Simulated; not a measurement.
Two members of one family (Series TiNMe23X), computed with an electronic-structure code in the gas phase. A negative affinity means that the extra electron isn't bound at that geometry and level; within about 0.2 eV of zero the sign isn't settled. Binding counts from free atoms in the multiplicity of their measured ground term, without zero-point energy. Sets without diffuse functions give affinities that are too small. Names give formal oxidation states. A dash marks a value that wasn't run or was left out as unsound. The structures are stationary points that may keep the symmetry of their start. Remarks come from the PBE and PBE0 runs and from stability tests at other levels; not every state was tested. A HOMO above zero means that the electron is unbound at that level and held by the basis, or that self-interaction error raises the level; the energy of removing that electron tells which. HOMO above LUMO (over both spins in singlets and doublets, within one spin in higher multiplets; at PBE or PBE0), or a gap under 0.15 eV within one spin, warns that the state may not be the lowest or that an electron is smeared out.

First: Ti(OH)(NMe2)3 (singlet, charge 0, PBE-D4/def2-SVP geometry).

Cartesian coordinates in Å:
```
Ti -0.231 0.098 -0.693
O -0.774 0.276 -2.435
H -0.418 -0.086 -3.264
N -1.498 -0.877 0.357
C -2.904 -0.778 0.028
C -1.215 -1.750 1.472
H -3.355 -1.776 -0.201
H -3.052 -0.137 -0.866
H -3.505 -0.340 0.864
H -0.123 -1.809 1.648
H -1.693 -1.394 2.419
H -1.593 -2.790 1.301
N 0.050 1.794 0.130
C 0.542 2.887 -0.684
C -0.245 2.162 1.495
H -0.164 3.754 -0.693
H 0.672 2.559 -1.736
H 1.525 3.273 -0.320
H -0.651 1.294 2.051
H 0.665 2.521 2.036
H -0.997 2.987 1.554
N 1.429 -0.817 -0.509
C 1.458 -2.127 -1.125
C 2.663 -0.434 0.132
H 2.237 -2.208 -1.923
H 0.476 -2.361 -1.596
H 1.664 -2.940 -0.385
H 2.565 0.578 0.571
H 2.945 -1.139 0.953
H 3.526 -0.421 -0.581
```

```tsv
level	HOMO (eV)	LUMO (eV)	gap (eV)	vertical EA (eV)	vertical triplet (eV)	binding per atom (eV)
PBE-D4/def2-SVP	-4.46	-1.30	3.16	–	–	4.17
PBE-D4/def2-TZVP	-4.64	-1.50	3.14	-0.85	3.31	–
r2SCAN-D4/def2-TZVP	-4.85	-1.40	3.45	–	3.30	–
PBE0-D4/def2-SVP	-5.72	-0.43	5.29	–	–	4.06
PBE0-D4/def2-TZVP	-5.85	-0.54	5.30	-0.55	3.23	4.01
```

Metal–donor distances: 1 × O 1.83 Å, 3 × N 1.90 to 1.91 Å. Remarks: HOMO above zero (-1 doublet), gap within one spin near zero at PBE or PBE0 (-1 doublet), gap within one spin near zero at PBE or PBE0 (triplet).

Second: Ti(NCS)(NMe2)3 (singlet, charge 0, PBE-D4/def2-SVP geometry).

```xyz
31

Ti    0.100   -0.137    0.428
N     0.530   -0.727    2.266
C     0.794   -1.089    3.392
S     1.142   -1.567    4.874
N     1.316   -0.853   -0.836
C     2.714   -0.673   -0.490
C     1.092   -1.609   -2.047
H     3.239   -1.647   -0.339
H     2.813   -0.100    0.458
H     3.270   -0.111   -1.281
H     0.006   -1.708   -2.243
H     1.555   -1.109   -2.933
H     1.534   -2.632   -1.990
N     0.169    1.749    0.268
C    -0.586    2.463    1.283
C     0.898    2.601   -0.643
H     0.070    3.100    1.924
H    -1.106    1.748    1.958
H    -1.364    3.127    0.834
H     1.448    1.988   -1.384
H     0.214    3.284   -1.204
H     1.635    3.251   -0.111
N    -1.638   -0.684   -0.089
C    -1.911   -2.093    0.136
C    -2.761    0.068   -0.600
H    -2.736   -2.248    0.872
H    -1.011   -2.605    0.543
H    -2.198   -2.618   -0.808
H    -2.480    1.129   -0.743
H    -3.108   -0.329   -1.585
H    -3.640    0.028    0.089
```

Task: Estimate how these quantities change from the first to the second (second minus first).

Result: 
```json
{"level": "PBE-D4/def2-SVP", "Δ HOMO (eV)": "-0.73", "Δ LUMO (eV)": "-0.73", "Δ gap (eV)": "0.00", "Δ vertical EA (eV)": "–", "Δ vertical triplet (eV)": "–", "Δ binding per atom (eV)": "0.13"}
{"level": "PBE-D4/def2-TZVP", "Δ HOMO (eV)": "-0.70", "Δ LUMO (eV)": "-0.69", "Δ gap (eV)": "0.01", "Δ vertical EA (eV)": "0.92", "Δ vertical triplet (eV)": "-0.19", "Δ binding per atom (eV)": "–"}
{"level": "r2SCAN-D4/def2-TZVP", "Δ HOMO (eV)": "-0.72", "Δ LUMO (eV)": "-0.72", "Δ gap (eV)": "0.00", "Δ vertical EA (eV)": "–", "Δ vertical triplet (eV)": "-0.13", "Δ binding per atom (eV)": "–"}
{"level": "PBE0-D4/def2-SVP", "Δ HOMO (eV)": "-0.67", "Δ LUMO (eV)": "-0.85", "Δ gap (eV)": "-0.18", "Δ vertical EA (eV)": "–", "Δ vertical triplet (eV)": "–", "Δ binding per atom (eV)": "0.11"}
{"level": "PBE0-D4/def2-TZVP", "Δ HOMO (eV)": "-0.66", "Δ LUMO (eV)": "-0.82", "Δ gap (eV)": "-0.16", "Δ vertical EA (eV)": "0.94", "Δ vertical triplet (eV)": "-0.06", "Δ binding per atom (eV)": "0.11"}
```

Metal–donor distances: 4 × N 1.89 to 1.98 Å. Remarks: HOMO above zero (-1 doublet), gap within one spin near zero at PBE or PBE0 (-1 doublet), gap within one spin near zero at PBE or PBE0 (triplet).

Wall times with 30 to 31 atoms in the input: PBE-D4/def2-SVP single point (2 runs), 2.1 to 5 s each; PBE0-D4/def2-SVP single point (2 runs), 2.1 to 8 s each; PBE-D4/def2-TZVP single point (7 runs), 3.3 to 15 s each; r2SCAN-D4/def2-TZVP single point (4 runs), 3.4 to 13 s each; PBE0-D4/def2-TZVP single point (8 runs), 2.3 to 19 s each; PBE-D4/def2-SVP relaxation (2 runs), 35 to 38 s each. They ran on one NVIDIA H100 GPU, with 2 threads of AMD EPYC 7R13. Launch command of the longest: `dft run in.yaml --threads 2 --pin off --events-out ev --progress --plain --max-ram 31744MiB --backend cuda --devices 0, --max-vram 18GiB`. This isn't a like-for-like benchmark. The hosts and some GPUs were shared, so the times are rough. The program was a development build.
